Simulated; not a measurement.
Spin states of GaCl2 ([Cl][Ga][Cl]). Each multiplicity (2, 4) was relaxed separately from this start (or a copy with other small noise):

```xyz
3

Ga     0.5047    -0.0153     0.5314
Cl     1.1011     0.3537    -1.4920
Cl    -1.6058    -0.3384     0.9606
```

Charge 0. Energies are electronic, without zero-point terms. Only these multiplicities were tried. The multiplicity alone is fixed; the spatial state is the one that the search reached.

### Question
Which multiplicity is lowest with PBE0/def2-TZVP (unrestricted), and by how much?

### Answer
Doublet < quartet. The doublet lies lowest; the quartet follows 111.1 kcal/mol above it.

| state | ΔE (kcal/mol) | <S²> | point group | bonding | Hessian |
|---|---|---|---|---|---|
| doublet | 0.0 | 0.75 | C2v | same bonds, bent, 119° | minimum |
| quartet | 111.1 | 3.76 | C2v | same bonds, bent, 71°, with the ligands Cl···Cl only 2.67 Å apart | minimum |

- doublet: distances Ga1–Cl2 2.160 Å, Ga1–Cl3 2.160 Å; angles at Ga1 119°.
- quartet: distances Ga1–Cl2 2.309 Å, Ga1–Cl3 2.309 Å; angles at Ga1 71°.
